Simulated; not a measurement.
Cm I, configuration [Rn] 5f7.5 6d0.5 7s2 (fractional occupations, a model configuration). Method: Dirac Kohn-Sham, PBE, spin-unpolarised, spherical densities, finite nucleus; open shells are shared between the two j in proportion to 2j + 1; Fermi nuclear charge, rms radius 5.8153 fm; computed with a radial shooting solver on a logarithmic mesh with Libxc functionals.

Unscreened Slater integrals over Kohn-Sham orbitals (hartree). Large and small components are both included.

integral            value
F0(6d5/2,6d5/2)   0.25668
F2(6d5/2,6d5/2)   0.12468
F4(6d5/2,6d5/2)  0.079446
F0(6d5/2,6d3/2)   0.26900
F2(6d5/2,6d3/2)   0.13093
G2(6d5/2,6d3/2)   0.13048
G4(6d5/2,6d3/2)  0.083417
F0(6d5/2,5f7/2)   0.33915
F2(6d5/2,5f7/2)  0.093021
F4(6d5/2,5f7/2)  0.046974
G1(6d5/2,5f7/2)  0.056083
G3(6d5/2,5f7/2)  0.039292
G5(6d5/2,5f7/2)  0.028840
F0(6d5/2,7s1/2)   0.23968
G2(6d5/2,7s1/2)   0.10376
F0(6d3/2,6d3/2)   0.28307
F2(6d3/2,6d3/2)   0.13924
F0(6d3/2,5f7/2)   0.36780
F2(6d3/2,5f7/2)   0.10958
G3(6d3/2,5f7/2)  0.049164
G5(6d3/2,5f7/2)  0.036007
F0(6d3/2,7s1/2)   0.24871
G2(6d3/2,7s1/2)   0.10048
F0(5f7/2,5f7/2)   0.71451
F2(5f7/2,5f7/2)   0.34690
F4(5f7/2,5f7/2)   0.22408
F6(5f7/2,5f7/2)   0.16368
F0(5f7/2,7s1/2)   0.29242
G3(5f7/2,7s1/2)  0.017489
F0(7s1/2,7s1/2)   0.23004

The calculation behind this took 0.2 s (wall time) on one thread of Arm Neoverse V2. The host was shared with other jobs, which can slow a run.
